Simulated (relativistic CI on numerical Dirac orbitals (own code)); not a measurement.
**Rn XIX: computed level list**

Computed by Dirac-Coulomb-Breit CI, orbitals from a KLI potential per configuration, a model potential for QED, unscaled Slater integrals (own radial code, finite nucleus).

Configurations in the expansion (outside the closed core [Kr] 4d10): 4f14 5s2 5p6, 4f14 5s2 5p5 5d, 4f14 5s 5p6 5d, 4f14 5s2 5p5 5f, 4f14 5s 5p6 5f, 4f14 5s2 5p5 5g, 4f14 5s2 5p5 6s, 4f14 5s 5p6 5g, 4f14 5s2 5p5 6p, 4f13 5s2 5p6 5d, 4f14 5s2 5p5 6d, 4f14 5s 5p6 6s, 4f14 5s 5p6 6p, 4f14 5s2 5p5 7s, 4f13 5s2 5p6 6s, 4f14 5s2 5p5 6f, 4f14 5s2 5p5 7p, 4f14 5p6 5d2, 4f14 5p5 5d3, 4f14 5p5 5d2 5f, 4f14 5p5 5d2 5g, 4f14 5p5 5d2 6s, 4f14 5p6 5f2, 4f14 5p5 5d 5f2, 4f14 5p5 5f3, 4f14 5p5 5f2 5g, 4f14 5p5 5f2 6s. Double excitations out of closed p, d and f shells are left out; levels of such configurations are missing from the list, as are those of other unlisted configurations, and high levels can miss mixing partners. These lack a partner that the ground configuration has and come out too high: 4f14 5s2 5p5 6p, 4f13 5s2 5p6 5d, 4f14 5s2 5p5 6d, 4f14 5s2 5p5 7s, 4f13 5s2 5p6 6s.

| No. | Configuration | Term | J | E (cm⁻¹) | % | Next component (%) | Landé g | Lifetime (s) |
| --- | --- | --- | --- | --- | --- | --- | --- | --- |
| 1 | 4f14 5s2 5p6 | 1S | 0 | 0 | 100 |  |  |  |
| 2 | 4f14 5s2 5p5 5d | 3P° | 0 | 622972 | 100 |  |  |  |
| 3 | 4f14 5s2 5p5 5d | 3P° | 1 | 639932 | 78 | 22 3D° | 1.278 | 3.63e-09 |
| 4 | 4f14 5s2 5p5 5d | 3F° | 3 | 654775 | 59 | 32 1F° | 1.077 | 7.60e-02 |
| 5 | 4f14 5s2 5p5 5d | 3D° | 2 | 660259 | 54 | 18 3F° | 1.109 | 8.57e-03 |
| 6 | 4f14 5s2 5p5 5d | 3F° | 4 | 691576 | 100 |  | 1.249 | 1.68e-03 |
| 7 | 4f14 5s2 5p5 5d | 1D° | 2 | 702773 | 49 | 41 3P° | 1.180 | 2.71e-04 |
| 8 | 4f14 5s2 5p5 5d | 3D° | 3 | 725823 | 67 | 32 1F° | 1.224 | 3.25e-04 |
| 9 | 4f14 5s2 5p5 5d | 3D° | 1 | 792577 | 49 | 36 1P° | 0.831 | 2.84e-12 |
| 10 | 4f14 5s2 5p5 5d | 3F° | 2 | 962302 | 71 | 23 1D° | 0.775 | 1.77e-06 |
| 11 | 4f14 5s2 5p5 5d | 3P° | 2 | 1018783 | 41 | 40 3D° | 1.264 | 1.77e-06 |
| 12 | 4f14 5s2 5p5 5d | 3F° | 3 | 1027828 | 40 | 36 1F° | 1.111 | 1.60e-06 |
| 13 | 4f14 5s2 5p5 5d | 1P° | 1 | 1054533 | 64 | 29 3D° | 0.887 | 7.88e-13 |
| 14 | 4f14 5s2 5p5 6s | 3P° | 2 | 1376538 | 100 |  | 1.500 | 7.74e-08 |
| 15 | 4f14 5s2 5p5 6s | 1P° | 1 | 1385191 | 65 | 35 3P° | 1.174 | 2.65e-12 |
| 16 | 4f14 5s 5p6 5d | 3D | 1 | 1405267 | 66 | 34 4f14 5s2 5p5 5f 3D | 0.498 | 1.22e-11 |
| 17 | 4f14 5s 5p6 5d | 3D | 2 | 1424186 | 65 | 27 4f14 5s2 5p5 5f 3D | 1.143 | 7.49e-12 |
| 18 | 4f14 5s 5p6 5d | 3D | 3 | 1464175 | 62 | 25 4f14 5s2 5p5 5f 3D | 1.295 | 6.42e-12 |
| 19 | 4f14 5s2 5p5 5f | 3G | 4 | 1510395 | 58 | 36 1G | 1.042 | 2.31e-12 |
| 20 | 4f14 5s2 5p5 5f | 3G | 5 | 1510816 | 100 |  | 1.199 | 2.54e-12 |
| 21 | 4f14 5s 5p6 5d | 1D | 2 | 1518982 | 71 | 21 4f14 5s2 5p5 5f 3D | 1.026 | 2.36e-12 |
| 22 | 4f14 5s2 5p5 5f | 1F | 3 | 1523299 | 38 | 33 3F | 0.957 | 2.21e-12 |
| 23 | 4f14 5s2 5p5 5f | 3F | 4 | 1536037 | 67 | 30 1G | 1.169 | 2.47e-12 |
| 24 | 4f14 5s2 5p5 5f | 3D | 1 | 1536975 | 66 | 34 4f14 5s 5p6 5d 3D | 0.500 | 1.03e-12 |
| 25 | 4f14 5s2 5p5 5f | 3F | 2 | 1542739 | 45 | 22 1D | 0.889 | 2.10e-12 |
| 26 | 4f14 5s 5p6 5d | 3D | 3 | 1554287 | 35 | 25 4f14 5s2 5p5 5f 3D | 1.216 | 1.37e-12 |
| 27 | 4f14 5s2 5p5 6p | 3P | 1 | 1562212 | 46 | 39 3S | 1.581 | 3.88e-12 |
| 28 | 4f14 5s2 5p5 5f | 1D | 2 | 1565259 | 33 | 19 3D | 1.063 | 1.50e-12 |
| 29 | 4f14 5s2 5p5 6p | 3D | 2 | 1569095 | 42 | 29 1D | 1.146 | 3.03e-12 |
| 30 | 4f14 5s2 5p5 6p | 1P | 1 | 1679890 | 56 | 32 3S | 1.276 | 4.12e-12 |

Energies count from the lowest computed level; ° marks odd parity; lifetimes are radiative, by E1, M1, E2, M2, E3 decay to levels of this space only; some are left blank where a channel outside the calculation adds to the decay or the decay crosses a small, uncertain gap.

The mean weight of the leading LS term, summed over parents, in these 30 levels is 63 %, and that of the leading jj configuration (from the same eigenvectors) 87 %, so jj coupling describes them better and the LS labels are nominal.

At this charge energies of transitions that change n are usually good to better than 1 %, and those within a shell (Δn = 0) to a few per cent.

LS names give the leading component of a level, which can be under half, so a name can repeat, a term be missing and a line seem to break the LS rules.

The calculation behind this took 7 s on one thread of Arm Neoverse N1. The host was shared with other jobs.
